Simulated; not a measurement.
Cl2Sn, triplet, at a GFN2-xTB geometry (such geometries of metal compounds can be far from the true shape) (the spin is typed, not shown lowest) (all electrons, no relativity); B3LYP/STO-3G.

Starting point, a job that works:

The input:
Input:
```yaml
crystal:
  periodic: [false, false, false]
  atoms:
    - {symbol: Sn, position_ang: [0.00993257, -0.00944619, 0.58952790]}
    - {symbol: Cl, position_ang: [1.24741626, 1.57493270, -0.86320274]}
    - {symbol: Cl, position_ang: [-1.27662969, -1.54714980, -0.87070284]}
basis:
  gaussian:
    orbitals: STO-3G
hamiltonian:
  xc: b3lyp
magnetization: {spin_polarized: true, initial_magnetization: 2}
```

It converges to -6875.70399 Eh.

Edit:
```diff
 crystal:
-  periodic: [false, false, false]
   atoms:
```

What does the program do after this edit?

periodic was left out. The program stops before any SCF cycle: `Error: YAML parse error: error: line 2 column 3: crystal: missing field 'lattice' (a structure is typed as 'lattice' and 'atoms', a molecule's as 'atoms' in Å alone, or read from a run's directory, 'checkpoint')`.

Edit:
Input:
```diff
   gaussian:
-    orbitals: STO-3G
+    orbitals_basis: STO-3G
 hamiltonian:
```

Predict the outcome of the edited job.

A key is misspelt. The program stops before any SCF cycle: `Error: YAML parse error: error: line 9 column 5: unknown field 'orbitals_basis', expected one of orbitals, fitting, final_grid, nuclear_model, ghost_atoms, point_charges, symmetry_tolerance_ang, pivot_positions_ang, initial_orbitals, maximum_overlap, occupatio`.

Edit:
```diff
   xc: b3lyp
+total_charge: 1
 magnetization: {spin_polarized: true, initial_magnetization: 2}
```

What does the program do after this edit?

The charge was typed as 1. The program stops before any SCF cycle: `Error: a molecule whose nuclei and cores have a total charge of 84 cannot have a net charge of 1 together with 2 unpaired electrons`.

Edit:
```diff
 magnetization: {spin_polarized: true, initial_magnetization: 2}
+accuracy: tight
```

What does the program do after this edit?

accuracy has a value that isn't offered. The program stops before any SCF cycle: `Error: YAML parse error: error: line 13 column 1: unknown variant 'tight', expected one of low, medium, high`.
